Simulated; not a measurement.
Reaction: BOF (fluoro(oxo)borane, SMILES B(=O)F) + H+ → HBOF+ (SMILES [OH+]=BF)
Each species at its own B3LYP-D3(BJ)/def2-TZVP minimum, one conformer.

Total energies in hartree. Radicals and triplets start from unrestricted determinants; spin-orbit coupling is neglected. Cores are frozen in correlated methods. No relativity.

```csv
species,HF/cc-pVTZ,CCSD(T)/cc-pVTZ,HF/cc-pVQZ,CCSD(T)/cc-pVQZ,CCSDT(Q)/cc-pVTZ
1: BOF (SMILES O=BF),-199.15531,-199.74393,-199.17166,-199.80653,-199.74522
2: HBOF+ (SMILES FB=[OH+]),-199.43400,-200.01148,-199.45034,-200.07246,-200.01247
```

Problem. Work out the proton affinity (enthalpy at 298 K, B3LYP-D3(BJ) rigid-rotor harmonic-oscillator terms), positive where energy is released in kJ/mol: take Hartree-Fock from cc-pVQZ, extrapolate the CCSD(T) correlation energy as X^-3 (X = 3, 4), and add CCSDT(Q) - CCSD(T) in cc-pVTZ. The further terms named in the bracket sum to -0.00776 hartree. 1 hartree = 2625.5 kJ/mol.

Solution. 
Species 1: correlation (64·(-0.63487) - 27·(-0.58862))/37 = -0.66862; step -0.00129; E1 = -199.17166 + (-0.66862) + (-0.00129) = -199.84157
H+ has no electrons: E = 0
Species 2: correlation (64·(-0.62212) - 27·(-0.57748))/37 = -0.65470; step -0.00099; E2 = -199.45034 + (-0.65470) + (-0.00099) = -200.10603
+1·E1 -1·E2 -0.00776 = 0.25670 hartree = 674.0 kJ/mol.
